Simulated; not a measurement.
Reactions of CH9SbSi2, SMILES `C[SiH]([SiH3])[SbH2]`.

Isolated molecules relaxed with PBE0-D4/def2-TZVP; ΔE leaves out vibrations. CBS: MP2 limit from def2 TZ/QZ plus the TZ coupled-cluster correction, frozen cores. This one scheme is used for every species. Functionals use def2-TZVPP. def2 core potentials past Kr. For Ge, I, Sb outer-core shells are correlated without core-valence functions, which leaves a few kJ/mol of doubt a bond. Scalar relativity is left out up to krypton. Each species was taken in one conformer, which may not be the lowest. Close contacts that the SMILES don't draw, and that count in the energies: H···Al 1.96 Å in `C[SiH]([SiH3])[S][AlH2]`.

| reaction | B2PLYP (kJ/mol) |
| --- | --- |
| `C[SiH]([SiH3])[SbH2]` + `CCC[S][AlH2]` → `C[SiH]([SiH3])[S][AlH2]` + `CC[CH2][SbH2]` | -51 |
| `C[SiH]([SiH3])[SbH2]` + `[AlH2][SH]` → `C[SiH]([SiH3])[S][AlH2]` + `[SbH3]` | -24 |
| `C[SiH]([SiH3])[SbH2]` + `OB(Cl)CF` → `OB([SiH3])CF` + `C[SiH](Cl)[SbH2]` | 7 |
| `C[SiH]([SiH3])[SbH2]` + HCl → `C[SiH](Cl)[SbH2]` + SiH₄ | -100 |
| `C[SiH]([SiH3])[SbH2]` + HI → `C[SiH]([SiH3])I` + `[SbH3]` | -55 |
| `C[SiH]([SiH3])[SbH2]` + `S[CH2][GeH2][Cl]` → `C[SiH](Cl)[SbH2]` + `[SiH3][GeH2][CH2]S` | -31 |
| `C[SiH]([SiH3])[SbH2]` + H₂O → `C[SiH](O)[SiH3]` + `[SbH3]` | -51 |
| `C[SiH]([SiH3])[SbH2]` + `C=N` → `C=N[SiH](C)[SiH3]` + `[SbH3]` | 1 |
| `C[SiH]([SiH3])[SbH2]` + `[NH2][AlH2]` → `C[SiH]([SiH3])[NH][AlH2]` + `[SbH3]` | -14 |
| `C[SiH]([SiH3])[SbH2]` + `C[SiH](O)I` → `C[SiH](O)[SbH2]` + `C[SiH]([SiH3])I` | 18 |

(1) Give the CCSD(T)/CBS values in the same order. (Estimate.)

Largest T1 diagnostic: 0.014, for `[SbH3]`.

Answers

(1) Computed: -57, -25, 7, -93, -52, -33, -35, 13, -7, 18 kJ/mol.

Wall times of runs on species here (2 to 15 atoms): PBE0-D4/def2-TZVPP single point (23 runs), 0.2 to 8 s each on 2 to 4 threads, plus one NVIDIA H100 GPU for one of the runs; CCSD(T)/def2-TZVPP single point (23 runs), 0.25 s to 22 min each on 2 to 4 threads, plus one NVIDIA H100 GPU for one of the runs. They ran on various AMD EPYC, Arm Neoverse and Intel Xeon processors (where recorded). Some hosts and some GPUs were shared, and the program was a development build.
